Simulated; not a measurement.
Values are calculated unless marked as measured or tabulated.
Species: Db IV. Configuration: [Rn] 5f14 6d1 7s1 (not the ground configuration). Level of theory: scalar-relativistic Kohn-Sham, LDA (Slater exchange, Perdew-Wang correlation), spin-unpolarised, spherical densities, finite nucleus; Fermi nuclear charge, rms radius 5.96 fm (estimated from 0.836 A^(1/3) + 0.57 fm) (a radial shooting solver on a logarithmic mesh with Libxc functionals).

Unscreened Slater integrals over Kohn-Sham orbitals (cm^-1).

integral,value
"F0(6d,6d)",97742
"F2(6d,6d)",52550
"F4(6d,6d)",35198
"F0(6d,7s)",83678
"G2(6d,7s)",31505
"F0(6d,5f)",121340
"F2(6d,5f)",36669
"F4(6d,5f)",18547
"G1(6d,5f)",15790
"G3(6d,5f)",12974
"G5(6d,5f)",10108
"F0(6d,6p)",112780
"F2(6d,6p)",54565
"G1(6d,6p)",60197
"G3(6d,6p)",37861
"F0(7s,7s)",76022
"F0(7s,5f)",95849
"G3(7s,5f)",5266.5
"F0(7s,6p)",90991
"G1(7s,6p)",11321
"F0(5f,5f)",222660
"F2(5f,5f)",111650
"F4(5f,5f)",73517
"F6(5f,5f)",54246
"F0(5f,6p)",164550
"F2(5f,6p)",68666
"G2(5f,6p)",38906
"G4(5f,6p)",29683
"F0(6p,6p)",141960
"F2(6p,6p)",77854

Derived for the open shells (J is the average intra-shell exchange parameter used in DFT+U). 6d: Racah B = F2/49 - 5 F4/441 = 673.4 cm^-1, C = 35 F4/441 = 2793 cm^-1, C/B = 4.15, F4/F2 = 0.670, J = (F2 + F4)/14 = 6268 cm^-1.

Time and hardware: the calculation behind this took 0.2 s on one thread (processor not recorded).
